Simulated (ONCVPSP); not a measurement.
# Cutoff test, thulium, ONCV

Tm, optimised norm-conserving Vanderbilt (ONCV), made with ONCVPSP 4.0.1 (PBE, scalar-relativistic). Core [Kr] 4d10, reference 4f13 5s2 5p6 6s2. Waves: 5s+6s: rc 2.05 bohr, ncon 3, nbas 7, qcut 4.6 1/bohr, 2 projectors; 5p: rc 1.90 bohr, ncon 5, nbas 8, qcut 7.2 1/bohr, 2 projectors, debl 0.5 Ha; d scattering state at 0.04 Ha: rc 1.70 bohr, ncon 4, nbas 7, qcut 4.8 1/bohr, 2 projectors, debl 2 Ha; 4f: rc 0.80 bohr, ncon 4, nbas 9, qcut 21.3 1/bohr, 2 projectors, debl 1.3 Ha. Local part: polynomial inside 0.70 bohr (lpopt 5, dvloc0 3 Ha). Core correction: polynomial model core, fcfact 0.3.

In the p channel the program set the typed energies aside and used -0.989, 0.250 Ha. In the d channel the program set the typed energies aside and used 0.050, 2.050 Ha.

For each optimised wave give the share of its norm inside rc, the residual kinetic energy above qcut (Ha) and the cutoffs (Ha) for errors of 10, 1, 0.1 and 0.01 mHa per electron.

```
         wave  norm inside rc  residual KE  10 mHa  1 mHa  0.1 mHa     0.01 mHa
           5s           0.959      4.6e-05     3.4    5.3      9.5         34.2
           6s           0.055      6.1e-05     2.7    4.9      9.9         27.8
           5p           0.812      2.4e-05    13.3   19.3     23.4         41.8
p projector 2           0.089      1.2e-05     6.0   17.6     22.3         26.8
d projector 1           0.272      2.2e-04     7.2   10.0     12.3         21.2
d projector 2           0.112      9.7e-04     8.7   11.4     14.0         65.0
           4f           0.621      1.6e-04   167.9  192.8    614.2  not reached
f projector 2           0.047      1.4e-06   140.2  172.0    195.3        212.5
```

The occupied waves need 193 Ha and 614 Ha for 1 and 0.1 mHa. Note: ghosts flagged at negative energy: s at -407.0 eV, p at -104.1 eV; no localised positive-energy state flagged. A true bound ghost makes a file unfit for plane-wave use. Tests left out (the all-electron energies of this program are off by 10 to 40 meV for near-neutral 4f atoms).

The ONCVPSP run behind this took 5.2 s on one thread (processor not recorded).
